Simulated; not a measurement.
Consider the redistribution: `[InH3]` + `CC(C)[O][Ga]([SH])[CH](C)C` → `C[CH](C)[InH2]` + `C[CH](C)[Ga]([OH])[SH]`.

Computed with an electronic-structure code on PBE0-D4/def2-TZVP structures; ΔE is electronic, products minus reactants. CCSD(T)/CBS adds triple-zeta CCSD(T) − MP2 to the extrapolated MP2 energy (def2 sets, frozen cores). DFT in def2-TZVPP. def2 core potentials past Kr. For Ga, In outer-core shells are correlated without core-valence functions, which leaves a few kJ/mol of doubt a bond. Scalar relativity is left out up to krypton. Each species was taken in one conformer, which may not be the lowest.

CCSD(T)/CBS gives -0.43 eV.

**Question.** Another level gave -0.31 eV. Which?
A. CCSD/def2-TZVPP
B. ωB97X-V/def2-TZVPP
C. HF/def2-TZVPP
D. PBE/def2-TZVPP

**Answer.** A. CCSD/def2-TZVPP -0.31, ωB97X-V -0.24, PBE -0.39, HF/def2-TZVPP -0.15 eV.

Largest T1 diagnostic among the species: 0.014.

From PBE to PBE0 (25 % exact exchange), in def2-TZVPP and without D4, ΔE moves by +0.03 eV. The D4 term adds +0.08 eV with B3LYP and +0.06 eV with PBE0; it sums over pairs of atoms, weighted by their polarisabilities, and B3LYP, whose exchange is more repulsive, gets the larger term.

B3LYP here is the variant with VWN-RPA as its local correlation; programs differ in this.

CCSD(T)/CBS has its own doubt, a few kJ/mol and more with outer-core shells, so smaller differences from it don't rank the levels.

Wall times of runs on species here (4 to 24 atoms): PBE0-D4/def2-TZVPP single point (4 runs), 1.1 to 9.5 s each on 2 to 4 threads, plus one NVIDIA H100 GPU for 2 of the runs; PBE0-D4/def2-TZVP vibrational analysis (2 runs), 30 s to 10 min each on 2 threads. The processor was AMD EPYC 7R13 (where recorded). Some hosts and some GPUs were shared with other jobs. The program was a development build.
